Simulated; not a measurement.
Someone proposes this structure and relaxes it. [CHCl2]+, start shape: T-shaped, trans Cl/Cl.

```xyz
4

C     -0.2732     0.0000     0.0000
Cl    -0.2732     0.0000     1.8178
Cl    -0.2732     0.0000    -1.8178
H      0.8195     0.0000     0.0000
```
Charge +1, spin multiplicity 1.

What does the optimisation end at, by PBE/def2-TZVP, restricted?

After 9 energy evaluations the energy has fallen by 318.2 kJ/mol and the intended bonds are there, in a shape that is trigonal planar. The end point (C2v): minimum.

Final geometry:
Bonds (Å): C1–Cl2 1.631, C1–Cl3 1.631, C1–H4 1.099; angles (°): Cl2–C1–Cl3 124.1, Cl2–C1–H4 118.0, Cl3–C1–H4 118.0.

Bonds are judged by distance (1.2 times the sum of covalent radii, 1.32 for bridging hydrogen, 1.5 where pieces are held stiffly; atoms across a flat four-ring of two O, N, S or halogen bridges, and doubly bridged s-block atoms, are not joined).
